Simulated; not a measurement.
Input file:

```yaml
crystal:
  periodic: [false, false, false]
  atoms:
    - { symbol: Sn, position_ang: [-0.175663, 0.0, -0.132757] }
    - { symbol: H, position_ang: [-0.041027, 0.0, 1.85759] }
    - { symbol: H, position_ang: [1.550468, 0.0, -0.021896] }
    - { symbol: H, position_ang: [-0.689066, 1.486572, -0.774285] }
    - { symbol: H, position_ang: [-0.689066, -1.486572, -0.774284] }
    - { symbol: Br, position_ang: [-2.743015, 0.0, 1.364424] }
    - { symbol: H, position_ang: [-0.964332, 0.0, 1.889308] }
basis:
  gaussian: { orbitals: def2-SVP }
hamiltonian:
  xc: pbe0
  dispersion: d4
md:
  timestep: 0.5
  n_steps: 200
  ensemble: nve
  temperature: 300.0
  initial_velocities: maxwell_boltzmann
  seed: 11498
```

Run as:

```bash
$ dft run input.yaml --threads 1 --pin off --max-ram 2048MiB --backend cpu --events-out ev --progress --plain --runs-dir out
```

Hardware: 1 thread of Arm Neoverse V1, on a shared host.

Task: Roughly how long does this run take, and how much memory?

Result: 12 min, with a peak of 0.18 GiB, for 201 ionic steps.
